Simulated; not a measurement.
The numbers below are computed, except where a source is named.
Q: Successive ionisation energies (eV) of one element, from differences of total energies of ions in their ground configurations, starting at charge 88: 12678.8, 12847.8, 29676, 30104, 30523, 31091, 31527, 31954, 32544, 32947, 134343, 136039. Code: a radial shooting solver on a logarithmic mesh with Libxc functionals. Model: non-relativistic Kohn-Sham, PBE, spin-polarised, spherical densities, point nucleus; open shells are filled with parallel spins first (spin-orbit coupling, left out, can overturn this in heavy ions); relativity is left out, which matters for an element this heavy. Which element is it?

A: Fermium (Z = 100). The first species listed is Fm88+ in [Ne] 3s2, the last Fm99+ in 1s1.

Cost: 12 timed runs behind this took 0.02 to 0.07 s of wall time each (median 0.04 s), on one thread (processor not recorded).
